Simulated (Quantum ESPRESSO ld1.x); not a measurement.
Values are calculated unless marked as measured or tabulated.
Am89+, configuration [He] 2s2 2p2. Code: ld1.x of Quantum ESPRESSO 7.5. Model: scalar-relativistic Kohn-Sham, LDA (Slater exchange, VWN5 correlation), spin-polarised, spherical densities, point nucleus; open shells are filled with parallel spins first.

Normalised radial functions P(r) = r R(r), r in bohr:

r          2p down
0.0005283   0.0169
0.0007275   0.0281
0.0009939   0.0461
0.001369    0.0765
0.001885    0.1268
0.002596    0.2093
0.003546    0.3388
0.004884    0.5492
0.006725    0.8745
0.009188    1.3414
0.01265     2.0008
0.01742     2.8202
0.024       3.6691
0.03278     4.2585
0.04514     4.2581
0.06217     3.4385
0.08493     2.1029
0.117       0.8513
0.1611      0.1975
0.2218      0.0213
0.303       0.0009
0.4173      0.0000

2p down (empty): eigenvalue -29896 eV, 0 radial nodes, <r> = 0.0495 bohr, 90 % of the charge inside 0.0806 bohr.

Timing: the calculation behind this took 0.82 s on one thread (processor not recorded).
